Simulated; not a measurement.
Reactions of FGaH2S2, SMILES `[F][Ga]([SH])[SH]`.

Calculated with an electronic-structure code (gas phase, PBE0-D4/def2-TZVP geometries, no zero-point term in ΔE). CCSD(T)/CBS is the MP2 limit (def2-TZVPP, def2-QZVPP) plus CCSD(T) − MP2 in def2-TZVPP, frozen cores. This one scheme is used for every species. Functionals use def2-TZVPP. For Br, Ga, Se outer-core shells are correlated without core-valence functions, which leaves a few kJ/mol of doubt a bond. Scalar relativity is left out up to krypton. Each species was taken in one conformer, which may not be the lowest.

| reaction | ωB97X-V (kJ/mol) | r2SCAN-D4 (kJ/mol) | MP2/CBS(def2) (kJ/mol) | CCSD(T)/CBS(def2) (kJ/mol) |
| --- | --- | --- | --- | --- |
| `[F][Ga]([SH])[SH]` + `COB(S)OC` → `C[O][Ga]([F])[SH]` + `COB(S)S` | 99 | 100 | 95 | 99 |
| `[F][Ga]([SH])[SH]` + `CB(C)[SiH3]` → `[CH3][Ga]([F])[SH]` + `CB([SiH3])S` | -7 | -9 | -15 | -13 |
| `[F][Ga]([SH])[SH]` + H₂Se → `[F][Ga]([SH])[SeH]` + H₂S | -14 | -14 | -17 | -16 |
| `[F][Ga]([SH])[SH]` + HBr → `[SH][Ga]([SH])[Br]` + H–F | -39 | -42 | -58 | -51 |
| `[F][Ga]([SH])[SH]` + NH₃ → `[NH2][Ga]([F])[SH]` + H₂S | 48 | 55 | 50 | 48 |
| `[F][Ga]([SH])[SH]` + CH₃OH → `C[O][Ga]([SH])[SH]` + H–F | 35 | 34 | 20 | 24 |

Largest T1 diagnostic: 0.014, for `C[O][Ga]([F])[SH]`.

Wall times of runs on species here: PBE0-D4/def2-TZVP vibrational analysis (12 runs), 1.2 s to 3 min each. They ran on 2 to 4 threads of various AMD EPYC and Arm Neoverse processors (where recorded), plus one NVIDIA H100 GPU for 2 of the runs. Some shared hosts and GPUs; development build.
